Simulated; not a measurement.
Species: Lv I. Configuration: [Rn] 5f14 6d10 7s2 7p4 (a chosen configuration; the ground configuration is not known).

Method: scalar-relativistic Kohn-Sham, SCAN, spin-unpolarised, spherical densities, finite nucleus; meta-GGA in the generalised Kohn-Sham scheme; Fermi nuclear charge, rms radius 6.12 fm (estimated from 0.836 A^(1/3) + 0.57 fm); computed with a radial shooting solver on a logarithmic mesh with Libxc functionals.

Energy parts (hartree):
part                        energy
total                  -51653.0054
kinetic                 70734.4576
electron-nucleus      -139764.2520
Hartree                 18108.1591
exchange-correlation     -731.3701

Orbitals (lengths in bohr, moments of r in powers of bohr; r(max) is where P^2 peaks; r(90%) holds 90 % of the orbital's charge):
orbital,occ.,eigenvalue (hartree),<r^4>,r(max),r(90%),<r^2>
1s,2,-7798.049,4.918e-08,0.004745,0.0176,0.0001233
2s,2,-1619.021,5.816e-06,0.03185,0.0611,0.001782
2p,6,-1182.398,7.700e-06,0.03031,0.0654,0.001943
3s,2,-438.7962,0.0002092,0.09297,0.149,0.01170
3p,6,-322.7270,0.0003325,0.1029,0.168,0.01455
3d,10,-257.4205,0.0002732,0.08575,0.160,0.01255
4s,2,-128.3175,0.003885,0.2067,0.307,0.05223
4p,6,-90.80506,0.006642,0.2344,0.352,0.06785
4d,10,-65.89946,0.008139,0.2376,0.372,0.07348
4f,14,-43.53510,0.007245,0.1999,0.363,0.06589
5s,2,-34.76935,0.05490,0.4103,0.593,0.1994
5p,6,-22.22606,0.1030,0.4752,0.695,0.2716
5d,10,-12.99647,0.1719,0.5205,0.792,0.3444
5f,14,-4.65295,0.3593,0.5647,0.954,0.4723
6s,2,-6.99216,0.8727,0.8021,1.18,0.7935
6p,6,-3.48372,2.171,0.9748,1.49,1.236
6d,10,-0.98572,7.968,1.210,2.06,2.244
7s,2,-0.78973,28.09,1.748,2.82,4.341
7p,4,-0.19777,183.5,2.502,4.54,10.57

The highest occupied level is 7p at -5.382 eV. The electron density at the nucleus is 5.914e+07 e/bohr^3 (large components only). The density falls to 0.001 e/bohr^3 at r = 4.92 bohr. Summed over all electrons, <r^2> = 96.91 bohr^2, which gives a Langevin (diamagnetic) susceptibility term of -76.8 x 10^-6 cm^3/mol.

Timing: the run behind this took 0.18 s (wall time) on one thread (processor not recorded).
